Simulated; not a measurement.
Consider the formal exchange of groups at the Si–N bond: `C=C[SiH2]N[SiH2]O` + `[CH3][ZnH]` → `O[SiH2][CH2][ZnH]` + `C=C[SiH2]N`.

Isolated molecules relaxed with PBE0-D4/def2-TZVP; ΔE leaves out vibrations. CCSD(T)/CBS adds triple-zeta CCSD(T) − MP2 to the extrapolated MP2 energy (def2 sets, frozen cores). Functionals use def2-TZVPP. B3LYP here is the variant with VWN-RPA as its local correlation; programs differ in this. Scalar relativity is left out up to krypton. Each species was taken in one conformer, which may not be the lowest.

```tsv
level	ΔE (kJ/mol)	difference from CCSD(T)/CBS
PBE-D4	46.0	-4.8
r2SCAN-D4	48.2	-2.6
PBE0-D4	46.6	-4.2
B3LYP-D4	55.0	4.2
ωB97X-V	49.6	-1.2
ωB97M-V	49.0	-1.8
B2PLYP	51.8	1.0
PBE	42.8	-8.0
r2SCAN	46.9	-3.9
PBE0	43.5	-7.3
B3LYP	50.3	-0.5
HF/def2-TZVPP	53.9	3.1
MP2/def2-TZVPP	53.3	2.5
SCS-MP2/def2-TZVPP	54.3	3.5
CCSD/def2-TZVPP	51.1	0.3
CCSD(T)/def2-TZVPP	50.9	0.1
HF/def2-QZVPP	55.1	4.3
MP2/def2-QZVPP	53.7	2.9
SCS-MP2/def2-QZVPP	54.7	3.9
HF/CBS(def2)	55.2	4.4
MP2/CBS(def2)	53.2	2.4
CCSD/CBS(def2)	51.0	0.2
CCSD(T)/CBS	50.8	0
```

Largest T1 diagnostic among the species: 0.014.

The D4 term adds +4.6 kJ/mol with B3LYP and +3.1 kJ/mol with PBE0; it sums over pairs of atoms, weighted by their polarisabilities, and B3LYP, whose exchange is more repulsive, gets the larger term.

CCSD(T)/CBS has its own doubt, a few kJ/mol, so smaller differences from it don't rank the levels.

Wall-clock times of runs on species here (6 to 15 atoms): PBE0-D4/def2-TZVPP single point (4 runs), 1 to 6.5 s each on 2 to 4 threads, plus one NVIDIA H100 GPU for one of the runs; PBE0-D4/def2-TZVP vibrational analysis (2 runs), 20 s to 5.3 min each on 2 to 4 threads. They ran on various AMD EPYC and Arm Neoverse processors (where recorded). Some hosts and some GPUs were shared with other jobs. The program was a development build.
